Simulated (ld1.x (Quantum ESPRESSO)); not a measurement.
What the settings do to the ultrasoft potential of tungsten

Base potential:

```
Element                 : W
Generator               : ld1.x (Quantum ESPRESSO) 7.5
Type                    : ultrasoft
Functional              : PW91
Relativity              : scalar-relativistic
Frozen core             : [Kr] 4d10
Valence charge          : 28
Reference configuration : 4f14 5s2 5p6 5d4.5 6s1.5 6p0
Partial waves           : 5s (bound): rcut 1.35, rcutus 1.60 bohr; 6s (bound): rcut 1.35, rcutus 1.60 bohr; 5p (bound): rcut 1.75, rcutus 2.30 bohr; 6p (bound, empty): rcut 1.75, rcutus 2.30 bohr; 5d (bound): rcut 2.55, rcutus 2.70 bohr; 5d channel at 0.6 Ry: rcut 2.55, rcutus 2.70 bohr; 4f (bound): rcut 0.90, rcutus 1.15 bohr; 4f channel at 1.65 Ry: rcut 0.90, rcutus 1.15 bohr
Local potential         : all-electron potential smoothed inside 0.85 bohr (lloc = -1)
Core correction         : none
Augmentation charge     : PSQ, radius 0.70 bohr
```

All-electron outer shells of the reference configuration (PW91, scalar-relativistic, ld1.x):

| shell | level (eV) | outermost node (bohr) | outermost maximum (bohr) |
| --- | --- | --- | --- |
| 4p | -422.68 | 0.24 | 0.44 |
| 4d | -237.44 | 0.22 | 0.45 |
| 5s | -78.13 | 0.53 | 0.96 |
| 5p | -42.31 | 0.57 | 1.09 |
| 4f | -32.24 | – | 0.43 |
| 6s | -5.47 | 1.28 | 2.67 |
| 5d | -3.92 | 0.63 | 1.50 |
| 6p | -1.29 | 1.54 | 3.84 |

Cutoffs, loose and tight: the cutoffs (Ry, on a coarse ladder) from which the occupation-weighted sum of valence levels, in a spherical-Bessel basis at the reference potential, stays within 10 and 1 mRy of its value at 400 Ry. They do not see the model core or the augmentation charge, which bear on the density cutoff. Test errors are all-electron minus pseudo excitation energies from the reference, over the configurations 4f14 5s2 5p6 5d4 6s2 6p0; 4f14 5s2 5p6 5d4 6s1 6p0; 4f14 5s2 5p6 5d4 6s0 6p0; 4f13 5s2 5p6 5d5 6s1 6p0; 4f14 5s2 5p6 5d4 6s1.5 6p0; 4f13 5s2 5p6 5d5 6s2 6p0; 4f14 5s2 5p6 5d3 6s2 6p1. A dash means not determined; rows that change the core or the reference have their own tests. The largest error is taken over the tests solved by every variant that gives reliable tests at all: 4f13 5s2 5p6 5d5 6s1 6p0; 4f14 5s2 5p6 5d4 6s0 6p0; 4f14 5s2 5p6 5d4 6s1 6p0; 4f14 5s2 5p6 5d4 6s1.5 6p0; 4f14 5s2 5p6 5d4 6s2 6p0.

Cutoffs are not given where the Bessel-basis levels miss the radial ones by over 6 mRy, ghosts where they miss by over 20 mRy; a channel whose overlap is not positive is not tested.

A file whose overlap is not positive is unfit for use, and its test errors describe a broken file.

```csv
change,outcome,bound ghosts,largest test error (meV)
base,"generated, overlap not positive",not determined (overlap not positive),-71
"all radii scaled by about 0.75 (s 1.20, p 1.72, d 2.02, f 0.86 bohr, rcut 1.02/1.32/1.92/0.68); local potential all-electron potential smoothed inside 0.64 bohr (lloc = -1); augmentation PSQ, radius 0.52 bohr",failed: chargeps: negative rho,–,–
"all radii scaled by about 1.15 (s 1.84, p 2.64, d 3.10, f 1.32 bohr, rcut 1.54/2.00/2.92/1.04); local potential all-electron potential smoothed inside 0.98 bohr (lloc = -1); augmentation PSQ, radius 0.80 bohr","generated, overlap not positive",not determined (overlap not positive),test run stopped at test 1 of 7 (negative rho)
"all radii scaled by about 1.25 (s 2.00, p 2.86, d 3.36, f 1.44 bohr, rcut 1.68/2.18/3.18/1.12); local potential all-electron potential smoothed inside 1.06 bohr (lloc = -1); augmentation PSQ, radius 0.88 bohr",failed: chargeps: negative rho,–,–
"all radii scaled by about 1.34 (s 2.14, p 3.08, d 3.62, f 1.54 bohr, rcut 1.82/2.36/3.42/1.20); local potential all-electron potential smoothed inside 1.14 bohr (lloc = -1); augmentation PSQ, radius 0.94 bohr","generated, overlap not positive",not determined (overlap not positive),-414
```

(1) What comes out with this change to the base: all radii scaled by about 0.92 (s 1.48, p 2.12, d 2.48, f 1.06 bohr, rcut 1.24/1.62/2.36/0.82); local potential all-electron potential smoothed inside 0.78 bohr (lloc = -1); augmentation PSQ, radius 0.64 bohr?

Results:

(1) outcome: failed: find_q: too many iterations. Cause: no Bessel wave vectors were found that match the logarithmic derivative at the chosen radius.

Reading the sweep of the scale of all radii (base = 1) (base included, trends over the rows without a ghost): The generation fails at 0.75, 0.92, 1.25.

Run times: 6 timed runs behind this (3 unconverged or failed) lasted 0.96 to 11 s of wall time each (median 2.6 s), on one thread (processor not recorded).
